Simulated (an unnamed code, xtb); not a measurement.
One start relaxed at several levels (xtb for GFN2-xTB, else the unnamed code in def2-TZVP; the unnamed code runs unrestricted): BH2O3 (intended: SMILES [O]B(O)O), flat 2D drawing taken as the geometry.

```xyz
6

O     -0.1003     1.3984    -1.2836
B     -0.0288     0.4015    -0.3685
O     -1.1075     0.1052     0.3965
O      1.1214    -0.2992    -0.2183
H     -1.0568    -0.6012     1.0448
H      1.1720    -1.0047     0.4292
```
Charge 0, spin multiplicity 2.

Saddle points are followed down their imaginary modes. Bonds are judged by distance (1.2 times the sum of covalent radii, 1.32 for bridging hydrogen, 1.5 where pieces are held stiffly; atoms across a flat four-ring of two O, N, S or halogen bridges, and doubly bridged s-block atoms, are not joined).

The multiplicity alone is fixed; the levels may sit in different spatial states.

```
level                first stationary point  lowering from it (kcal/mol)  final structure  point group   B–O bonds (Å)  O–H bonds (Å)  lowest mode (cm⁻¹)  rough cost (core-s, shared machine)
------------  -----------------------------  ---------------------------  ---------------  -----------  --------------  -------------  ------------------  -----------------------------------
GFN2-xTB                            minimum                          0.0       same bonds          C2v  1.303 to 1.381          0.959                 289                                    -
PBE           first-order saddle, 339i cm⁻¹                          0.6       same bonds           C2  1.370 to 1.382          0.971                 156                                  100
B3LYP (VWN5)   first-order saddle, 95i cm⁻¹                          0.0       same bonds           C1  1.367 to 1.379          0.961                 132                                  200
```

GFN2-xTB: Another start of this set ends 7.15 kcal/mol lower at this level (same bonds; that end against this one: sorted bond angles differing by up to 11°; Cs).
GFN2-xTB: This xTB method has no spin polarisation; the multiplicity only sets the occupations.
PBE: Another start of this set ends 6.71 kcal/mol lower at this level (same bonds; that end against this one: another conformation, H–O–B–O torsions 0/180° against 27/153°; C2v).
PBE, B3LYP (VWN5): At the end point <S²> = 0.75.
B3LYP (VWN5): Another start of this set ends 4.84 kcal/mol lower at this level (same bonds; that end against this one: another conformation or arrangement; C2v).
